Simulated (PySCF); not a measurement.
## Level dependence for 2-Iodopyridine, C₅H₄IN

Geometry:
```csv
atom,x (Å),y (Å),z (Å)
I1,2.867,-1.412,-0.388
C2,0.906,-0.616,-0.246
C3,0.741,0.771,-0.316
C4,-0.559,1.259,-0.223
C5,-1.615,0.362,-0.066
C6,-1.319,-0.997,-0.009
N7,-0.076,-1.472,-0.098
H8,1.596,1.436,-0.439
H9,-0.743,2.335,-0.274
H10,-2.647,0.708,0.010
H11,-2.115,-1.739,0.115
```

Two-component X2C with spin–orbit coupling, PySCF, PBE0-D3(BJ)/def2-SVP geometry. At PBE/pcSseg-1 (x2c-TZVPall-2c with free s on I), spin–orbit X2C: σ(I, atom 1), ppm = 4251; σ(C2), ppm = 54.5; Vzz(I, atom 1), au = 11.480.

Problem. How do these values move with B3LYP/pcJ-1 (dyall-v2z on I), spin–orbit X2C; BHandHLYP/pcJ-1 (dyall-v2z on I), spin–orbit X2C; KT2/pcJ-1 (dyall-v2z on I), spin–orbit X2C; PBE/pcJ-1 (dyall-v2z on I), spin–orbit X2C?

Solution. 
| level | σ(I, atom 1), ppm | σ(C2), ppm | Vzz(I, atom 1), au | basis functions |
| --- | --- | --- | --- | --- |
| B3LYP/pcJ-1 (dyall-v2z on I), spin–orbit X2C | 4337 | 56.8 | 12.102 | 323 |
| BHandHLYP/pcJ-1 (dyall-v2z on I), spin–orbit X2C | 4560 | 67.6 | 12.556 | 323 |
| KT2/pcJ-1 (dyall-v2z on I), spin–orbit X2C | 4377 | 69.9 | 11.272 | 323 |
| PBE/pcJ-1 (dyall-v2z on I), spin–orbit X2C | 4264 | 53.5 | 11.516 | 323 |

σ(I, atom 1), ppm: from 4251 (PBE/pcSseg-1 (x2c-TZVPall-2c with free s on I), spin–orbit X2C) to 4560 (BHandHLYP/pcJ-1 (dyall-v2z on I), spin–orbit X2C). σ(C2), ppm: from 53.5 (PBE/pcJ-1 (dyall-v2z on I), spin–orbit X2C) to 69.9 (KT2/pcJ-1 (dyall-v2z on I), spin–orbit X2C). Vzz(I, atom 1), au: from 11.272 (KT2/pcJ-1 (dyall-v2z on I), spin–orbit X2C) to 12.556 (BHandHLYP/pcJ-1 (dyall-v2z on I), spin–orbit X2C).

Timing: 5 timed runs behind this (inputs of 11 atoms) took 86 s to 5.7 min of wall time each (median 1.9 min), on one thread of Arm Neoverse V1 or Arm Neoverse V2. Of these: KT2/pcJ-1 I:dyall-v2z NMR shielding, 86 s; PBE/pcJ-1 I:dyall-v2z NMR shielding, 1.9 min; B3LYP/pcJ-1 I:dyall-v2z NMR shielding, 5 min; BHandHLYP/pcJ-1 I:dyall-v2z NMR shielding, 5.7 min. Each time covers all that its run computed. The hosts were shared with other jobs, which can slow a run.
